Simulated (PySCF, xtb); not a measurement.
CH₃IOTe, SMILES CO[Te]I. One conformer was computed; it need not be the lowest.

Harmonic wavenumbers (cm⁻¹) from xtb with GFN2-xTB at its own minimum, in rising order: 67, 125, 199, 250, 260, 492, 1043, 1135, 1140, 1418, 1477, 1483, 2940, 2952, 2997.

Q: What does B3LYP-D3(BJ)/def2-SVP in PySCF give at its own minimum? (Estimate from the structure and the level; the computed values follow.)

A: 69, 124, 187, 210, 286, 548, 1064, 1164, 1175, 1449, 1455, 1476, 2990, 3067, 3102. Paired by order, the mean absolute difference is 37 cm⁻¹ and the zero-point energies are 25.7 and 26.3 kcal/mol.
